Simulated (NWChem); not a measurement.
```
            SMILES           formula  geometry optimised at
-  ---------------  ----------------  ---------------------
A  [F][Ga]([F])[F]              GaF3    PBE-D3(BJ)/def2-SVP
B         [O]=[Pb]      PbO, singlet  PBE0-D3(BJ)/def2-TZVP
C         [S]=[Pb]      PbS, singlet  PBE0-D3(BJ)/def2-TZVP
D          Cl[Si]N  SiNH2Cl, singlet          PBE0/def2-SVP
```

Problem. Rank by static isotropic polarisability, lowest first, as NWChem gives it at B3LYP/def2-SVPD; def2 core potentials past Kr. Flexible species stand in one conformer each, which need not be the lowest.

Solution. A (24.8 bohr³), B (42.7 bohr³), D (54.3 bohr³), C (67.1 bohr³)
